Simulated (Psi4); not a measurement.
Psi4 was given this input:
```
memory 2 GB

molecule {
0 2
N     1.14797274    0.20018934    0.03700286
C     0.00000738   -0.40400940    0.15397542
N    -1.14797868    0.12474531   -0.16084144
H     1.21954645    1.14751701   -0.31697552
H     2.01157036   -0.25676282    0.29638706
H     0.00002593   -1.41964718    0.54105366
H    -1.21958691    1.06736807   -0.52715794
H    -2.01155856   -0.38896122   -0.05028975
}

set {
  basis sto-3g
  reference uks
}

energy('svwn')
print_variables()
```

### Question
What number of basis functions does SVWN/STO-3G (Psi4) give?

### Answer
20

### Question
What nuclear repulsion energy does SVWN/STO-3G give?

### Answer
80.0540 Eh

Neither value depends on the functional or the SCF state: the number of basis functions follows from the atoms and the basis set, the nuclear repulsion energy from the nuclear charges and positions.
